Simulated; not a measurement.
Series SbMe2X: CAM-B3LYP-D4/def2-TZVP single points on relaxed structures, gas phase. Core potentials for I, Sb, no spin–orbit coupling. Binding counts from free atoms in the multiplicity of their measured ground term, without zero-point energy. The structures are stationary points that may keep the symmetry of their start.

```tsv
species	atoms	state	geometry	HOMO (eV)	LUMO (eV)	gap (eV)	binding per atom (eV)	point group (within 0.1 Å)
SbMe2Br (C2H6BrSb)	10	singlet	B3LYP-D4/def2-SVP	-8.28	-0.58	7.70	3.46	–
SbMe2I (C2H6ISb)	10	singlet	B3LYP-D4/def2-SVP	-8.03	-0.87	7.15	3.41	Cs
```

Q: Estimate the rows for SbMe2H (C2H7Sb) (singlet, r2SCAN-D4/def2-SVP geometry).

A: 
```
        species  atoms    state            geometry  HOMO (eV)  LUMO (eV)  gap (eV)  binding per atom (eV)  point group (within 0.1 Å)
SbMe2H (C2H7Sb)     10  singlet  r2SCAN-D4/def2-SVP      -8.01       0.76      8.77                   3.46                          Cs
```

The gap (eV) runs from 7.15 (SbMe2I) to 8.77 (SbMe2H).

Timing: 9 of the runs behind this (inputs of 10 atoms) took 1.4 to 18 s of wall time each (median 5.5 s), on 2 to 4 threads of Arm Neoverse V1 or Arm Neoverse V2. The hosts were shared with other jobs. The program was a development build.
